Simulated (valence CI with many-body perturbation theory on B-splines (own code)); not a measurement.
Values are calculated unless marked as measured or tabulated.
**Hyperfine factors and g values of Og35+**

Method: relativistic CI+MBPT: five valence electrons over a frozen Dirac-Fock core [Xe] 4f14 5d10, radial functions for each j: 7 s, 7 p, 7 d, 7 f, 4 g, 2 h, with the one-electron correlation potential Σ1, the two-electron term Σ2, the three-electron term Σ3, Breit, model QED; selected CI, second order for the rest, scaled by the run's own slope (own B-spline code, finite nucleus).

The last digits are not significant, and no measured levels were compared; by estimate large intervals hold to a few tenths of a per cent, small ones and those within an open d or f shell to about a per cent. Among the levels kept, up to 770 cm⁻¹ of a level comes from second order outside the variational space, and about a tenth of that is noise between levels of different J, which matters for small intervals. The start configuration was taken from a lighter ion of the sequence.

A/g_I is the dipole constant over the nuclear g factor μ/I (μ in nuclear magnetons, uniformly magnetised nucleus), B/Q the quadrupole constant per barn. Both hold the static response of the core; the bare values leave it out. Large factors of s and p1/2 electrons are usually good to 5 to 10 %; those of open d and f shells near neutrality can be off by tens of per cent, and small factors of p3/2, d and f electrons come from cancelling terms and can be off by a factor of two or in sign, in half-filled shells by more. B is blank for J = 1/2, where it vanishes, and for nearly pure S terms. Energies count from the lowest level.

Levels are named by their leading jj configuration (3d3/2^4 stands for four electrons in 3d with j = 3/2), which in mixed levels can hold well under half, so a name can repeat and another be missing. Letters in brackets count levels of one name in rising energy.

| Level | E (cm⁻¹) | g | A/g_I (MHz) | A/g_I bare | B/Q (MHz/b) | B/Q bare |
| --- | --- | --- | --- | --- | --- | --- |
| (5f5/2^5) J=5/2 | 0.0 | 0.760 | 9590 | 8190 | -10500 | -7950 |
| (5f5/2^4 5f7/2) J=7/2 [a] | 81186 | 0.979 | 5290 | 5750 | -8600 | -6630 |
| (5f5/2^4 5f7/2) J=5/2 [a] | 86695 | 0.916 | 6430 | 6780 | -6520 | -4570 |
| (5f5/2^4 5f7/2) J=3/2 [a] | 90381 | 0.843 | 7580 | 7940 | -3380 | -2170 |
| (5f5/2^4 5f7/2) J=1/2 | 98746 | -0.057 | 25200 | 17500 |  |  |
| (5f5/2^4 5f7/2) J=15/2 | 104920 | 0.991 | 4900 | 6090 | 3380 | 1490 |
| (5f5/2^4 5f7/2) J=9/2 [a] | 106120 | 1.006 | 4650 | 5800 | -3740 | -3100 |
| (5f5/2^4 5f7/2) J=11/2 [a] | 112190 | 1.000 | 4670 | 5940 | -199 | -575 |
| (5f5/2^4 5f7/2) J=13/2 | 115740 | 0.992 | 4860 | 6070 | -37.5 | -701 |
| (5f5/2^4 5f7/2) J=7/2 [b] | 120500 | 1.067 | 3480 | 5300 | 775 | 430 |
| (5f5/2^4 6s) J=7/2 | 122390 | 0.618 | -358000 | -342000 | -7260 | -5530 |
| (5f5/2^4 5f7/2) J=9/2 [b] | 131400 | 1.073 | 3260 | 5360 | 7670 | 5370 |
| (5f5/2^4 6s) J=9/2 | 137530 | 0.946 | 348000 | 333000 | -8150 | -6230 |
| (5f5/2^4 5f7/2) J=5/2 [b] | 137640 | 1.239 | 323 | 3930 | 2000 | 1140 |
| (5f5/2^4 5f7/2) J=11/2 [b] | 144150 | 1.094 | 2960 | 5450 | 14600 | 10200 |
| (5f5/2^4 5f7/2) J=3/2 [b] | 146710 | 1.493 | -5170 | 214 | 6310 | 4320 |
| (5f5/2^4 6s) J=3/2 | 149600 | 0.584 | -636000 | -606000 | 4940 | 3870 |
| (5f5/2^4 6s) J=5/2 | 155420 | 1.136 | 641000 | 614000 | 6630 | 5180 |
| (5f5/2^3 5f7/2^2) J=9/2 [a] | 177910 | 1.036 | 4220 | 4930 | -6830 | -5180 |
| (5f5/2^3 5f7/2^2) J=5/2 [a] | 181600 | 0.918 | 6300 | 6820 | -7210 | -5190 |
| (5f5/2^3 5f7/2^2) J=3/2 [a] | 187580 | 0.763 | 9210 | 7960 | 295 | 38.2 |
| (5f5/2^3 5f7/2^2) J=7/2 [a] | 187660 | 1.072 | 3550 | 4560 | 564 | 405 |
| (5f5/2^3 5f7/2^2) J=15/2 [a] | 188390 | 1.059 | 3570 | 5380 | -986 | -1500 |
| (5f5/2^3 5f7/2^2) J=11/2 [a] | 188580 | 1.047 | 3890 | 5140 | -4760 | -3700 |
| (5f5/2^4 5f7/2) J=7/2 [c] | 188960 | 1.246 | -111 | 3690 | 15000 | 10300 |
| (5f5/2^3 5f7/2^2) J=1/2 [a] | 189700 | 0.206 | 19600 | 17100 |  |  |
| (5f5/2^3 5f7/2^2) J=13/2 [a] | 192550 | 1.052 | 3730 | 5310 | -3200 | -2770 |
| (5f5/2^3 5f7/2^2) J=17/2 [a] | 196570 | 1.020 | 4370 | 5590 | 7100 | 4680 |
| (5f5/2^3 5f7/2^2) J=5/2 [b] | 198970 | 1.165 | 1880 | 3640 | 734 | 647 |
| (5f5/2^3 5f7/2^2) J=7/2 [b] | 202070 | 0.986 | 4900 | 6300 | -1220 | -917 |
| (5f5/2^4 6s) J=1/2 | 203220 | 2.368 | 3170000 | 3030000 |  |  |
| (5f5/2^3 5f7/2^2) J=9/2 [b] | 203580 | 1.091 | 3060 | 4730 | 6290 | 4280 |
| (5f5/2^3 5f7/2^2) J=3/2 [b] | 207680 | 1.592 | -6530 | -2380 | 4570 | 3180 |
| (5f5/2^3 5f7/2^2) J=15/2 [b] | 208900 | 1.007 | 4620 | 5720 | 1520 | 1010 |
| (5f5/2^3 5f7/2^2) J=9/2 [c] | 209140 | 1.032 | 4150 | 5560 | -327 | -326 |
| (5f5/2^3 5f7/2^2) J=19/2 | 211870 | 1.030 | 4140 | 5590 | 10800 | 7230 |
| (5f5/2^3 5f7/2 6s) J=9/2 [a] | 212170 | 0.917 | -133000 | -126000 | -5040 | -3920 |
| (5f5/2^3 5f7/2 6s) J=11/2 [a] | 212390 | 1.045 | 212000 | 203000 | -4490 | -3640 |
| (5f5/2^3 5f7/2^2) J=11/2 [b] | 212610 | 1.015 | 4400 | 5840 | -630 | -614 |
| (5f5/2^3 5f7/2^2) J=21/2 | 213080 | 1.031 | 4120 | 5670 | 14200 | 9640 |

Timing: the calculation behind this took 21 min on one thread of Intel Xeon at 2.3 GHz. The host was shared with other jobs, which can slow a run.
